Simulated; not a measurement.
The numbers below are computed, except where a source is named.
Species: Ir+. Configuration: [Xe] 4f14 5d7 6s1.

Code: a radial shooting solver on a logarithmic mesh with Libxc functionals. Model: scalar-relativistic Kohn-Sham, PBEsol, spin-polarised, spherical densities, finite nucleus; open shells are filled with parallel spins first (spin-orbit coupling, left out, can overturn this in heavy ions); Fermi nuclear charge, rms radius 5.4032 fm.

Energy parts (eV):
total: -484873.62
kinetic: 538776.43
electron-nucleus: -1202482.42
Hartree: 188106.90
exchange-correlation: -9274.53

Orbitals (lengths in bohr, moments of r in powers of bohr; <r^-3> diverges for s and p1/2):
orbital  occ.  eigenvalue (eV)  <r^-3>
1s up       1        -76081.24       -
1s down     1        -76081.23       -
2s up       1        -13317.29       -
2s down     1        -13317.10       -
2p up       3        -11575.55   23030
2p down     3        -11575.39   23030
3s up       1        -3120.895       -
3s down     1        -3120.812       -
3p up       3        -2611.352    5215
3p down     3        -2611.263    5215
3d up       5        -2049.196   657.3
3d down     5        -2049.056   657.3
4s up       1        -671.8774       -
4s down     1        -671.6865       -
4p up       3        -504.6700    1238
4p down     3        -504.4845    1238
4d up       5        -299.0622   135.3
4d down     5        -298.8432   135.3
4f up       7         -70.5321   24.96
4f down     7         -70.1928   25.05
5s up       1        -106.7945       -
5s down     1        -105.4146       -
5p up       3         -63.7430   197.0
5p down     3         -61.9848   200.4
5d up       5         -16.2521   11.02
5d down     2         -13.9620   11.24
6s up       1         -14.3796       -
6s down     0         -12.2954       -
6p up       0          -7.6701   16.32
6p down     0          -6.2124   13.11

The highest occupied level is 5d down at -13.962 eV. The electron density at the nucleus is 1.945e+06 e/bohr^3 (large components only).

The calculation behind this took 0.24 s (wall time) on one thread (processor not recorded).
